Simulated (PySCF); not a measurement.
**Assignment exercise: C$_{6}$H$_{9}$FO$_{2}$**

Geometry:
```json
{"atom": "C1", "x (Å)": "2.545", "y (Å)": "-0.655", "z (Å)": "-0.064"}
{"atom": "O2", "x (Å)": "1.677", "y (Å)": "0.424", "z (Å)": "-0.268"}
{"atom": "C3", "x (Å)": "0.385", "y (Å)": "0.077", "z (Å)": "-0.685"}
{"atom": "C4", "x (Å)": "-0.287", "y (Å)": "1.322", "z (Å)": "-1.184"}
{"atom": "C5", "x (Å)": "-1.551", "y (Å)": "1.636", "z (Å)": "-0.877"}
{"atom": "O6", "x (Å)": "-2.389", "y (Å)": "0.864", "z (Å)": "-0.157"}
{"atom": "C7", "x (Å)": "-1.942", "y (Å)": "-0.455", "z (Å)": "0.054"}
{"atom": "C8", "x (Å)": "-0.471", "y (Å)": "-0.515", "z (Å)": "0.424"}
{"atom": "F9", "x (Å)": "-0.156", "y (Å)": "-1.841", "z (Å)": "0.642"}
{"atom": "H10", "x (Å)": "2.592", "y (Å)": "-1.313", "z (Å)": "-0.954"}
{"atom": "H11", "x (Å)": "3.546", "y (Å)": "-0.239", "z (Å)": "0.117"}
{"atom": "H12", "x (Å)": "2.257", "y (Å)": "-1.278", "z (Å)": "0.801"}
{"atom": "H13", "x (Å)": "0.450", "y (Å)": "-0.689", "z (Å)": "-1.491"}
{"atom": "H14", "x (Å)": "0.316", "y (Å)": "2.015", "z (Å)": "-1.772"}
{"atom": "H15", "x (Å)": "-2.027", "y (Å)": "2.569", "z (Å)": "-1.187"}
{"atom": "H16", "x (Å)": "-2.552", "y (Å)": "-0.884", "z (Å)": "0.860"}
{"atom": "H17", "x (Å)": "-2.102", "y (Å)": "-1.056", "z (Å)": "-0.861"}
{"atom": "H18", "x (Å)": "-0.278", "y (Å)": "0.049", "z (Å)": "1.353"}
```

[PySCF 2.14.0 with density-fitted response routines: PBE0-D3(BJ)/def2-SVP structure; shieldings: GIAO PBE0/pcSseg-1; no relativistic terms; gas phase; one conformer; one averaged value for each set of equivalent atoms]

References, each an isolated molecule treated in the same way: TMS for $^{13}$C (184.41 ppm), $^{1}$H (31.27 ppm).

Question: Assign these signals to the numbered atoms. $^{13}$C{$^{1}$H} NMR (computed): δ 151.3 (CH), 105.7 (CH), 91.6 (CH), 78.5 (CH), 65.7 (CH2), 59.8 (CH3).

Answer: 
| δ (ppm) | atoms | environment | reason |
| --- | --- | --- | --- |
| 151.3 | C5 | alkene carbon bearing oxygen | an sp2 carbon further deshielded by the attached heteroatom |
| 105.7 | C4 | β carbon of an enol-ether or enamine type C=C | the O or N lone pair pushes π density onto this β carbon and shields it |
| 91.6 | C8 | sp3 CH bonded to F | deshielded by the electronegative neighbour |
| 78.5 | C3 | allylic sp3 CH bonded to O | pulled downfield by the heteroatom |
| 65.7 | C7 | sp3 CH2 bonded to O | deshielded by the electronegative neighbour |
| 59.8 | C1 | methyl carbon bonded to O | the inductive effect lowers its shielding |

Question: Assign these signals to the numbered atoms. $^{1}$H NMR (600 MHz, computed): δ 6.26 (d, 1H), 4.64 (m, 1H), 4.44 (m, 1H), 3.97 (m, 1H), 3.77 (m, 1H), 3.54 (s, 3H), 3.46 (m, 1H).

Answer: 
6.26 → H15, hydrogen on an alkene carbon bearing oxygen: attached to an sp2 carbon and in the plane of the double bond
4.64 → H14, hydrogen on a β carbon of an enol-ether or enamine type C=C: lone-pair donation from O or N shields it, upfield of ordinary alkene protons
4.44 → H18, hydrogen on an sp3 CH bonded to F: its carbon carries F, which withdraws density
3.97 → H16, hydrogen on an sp3 CH2 bonded to O: its carbon carries O, an electronegative neighbour
3.77 → H13, hydrogen on an allylic sp3 CH bonded to O: its carbon carries O, hence the downfield position
3.54 → H10/H11/H12, hydrogen on a methyl carbon bonded to O: its carbon carries O, which withdraws density
3.46 → H17, hydrogen on an sp3 CH2 bonded to O: its carbon carries O, hence the downfield position

H10/H11/H12 and H17 lie closer than the usual error of such a calculation, so a measured spectrum could show them in the other order.

Splittings by $^{19}$F in the carbon and heteronuclear signals aren't shown, as no couplings were computed. Shifts are as computed. Against solution values, carbons near 30 ppm lie about +2 ppm off and those near 130 ppm about +5 ppm. Of 1211 compounds with measured shifts, 218 miss one by over three times the rms of a fit or turn the order of signals round; such compounds aren't used in these exercises. Multiplicities follow the n + 1 count of equivalent neighbours, as no J values were calculated; m marks all less simple cases, F and P coupling included.

Time and hardware: the PBE0/pcSseg-1 NMR shielding run behind this (18 atoms in its input) took 82 s (wall time) on one thread of Intel Xeon at 2.5 GHz, with a peak memory of 0.9 GiB. The host was shared, so the time is rough.
